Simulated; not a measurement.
Pu, 94 electrons, occupied as [Rn] 5f6 7s2. All-electron calculation, scalar-relativistic Kohn-Sham, TASK exchange with Perdew-Wang LDA correlation, spin-unpolarised, spherical densities, finite nucleus; meta-GGA in the generalised Kohn-Sham scheme; Fermi nuclear charge, rms radius 5.8948 fm. Program: a radial shooting solver on a logarithmic mesh with Libxc functionals.

Radial electron density D(r) = 4 pi r^2 rho(r):

```
   r/bohr * D(r) (the largest magnitude, 186, reaches the edge; | marks zero)
 0.000626 |   *
0.0007346 |    *
 0.000869 |     *
  0.00102 |      *
 0.001197 |        *
 0.001404 |          *
 0.001648 |            *
 0.001934 |               *
 0.002288 |                  *
 0.002685 |                     *
  0.00315 |                         *
 0.003697 |                            *
 0.004339 |                                *
 0.005091 |                                   *
 0.006023 |                                     *
 0.007068 |                                       *
 0.008294 |                                       *
 0.009733 |                                       *
  0.01142 |                                     *
   0.0134 |                                    *
  0.01586 |                                   *
  0.01861 |                                   *
  0.02184 |                                     *
  0.02562 |                                          *
  0.03007 |                                                *
  0.03557 |                                                    *
  0.04174 |                                                      *
  0.04899 |                                                    *
  0.05749 |                                               *
  0.06746 |                                           *
  0.07917 |                                           *
  0.09365 |                                                *
   0.1099 |                                                    *
    0.129 |                                                  *
   0.1513 |                                           *
   0.1776 |                                  *
   0.2084 |                                *
   0.2465 |                                    *
   0.2893 |                                      *
   0.3395 |                                 *
   0.3984 |                       *
   0.4676 |               *
   0.5531 |            *
   0.6491 |           *
   0.7617 |          *
   0.8939 |       *
    1.049 |     *
    1.231 |    *
    1.456 |  *
    1.709 |  *
    2.005 | *
    2.353 |*
    2.762 |*
    3.241 *
    3.834 *
    4.499 *
    5.279 *
    6.195 *
     7.27 *
    8.532 *
    10.09 *
    11.84 *
     13.9 *
```

D(r) has 4 maxima, at r = 0.00823, 0.0411, 0.115, 0.282 bohr, and minima at 0.0166, 0.0725, 0.202 bohr, inside which lie 1.83, 10.82, 30.12 electrons.

Run time: the run behind this took 0.14 s of wall time on one thread (processor not recorded).
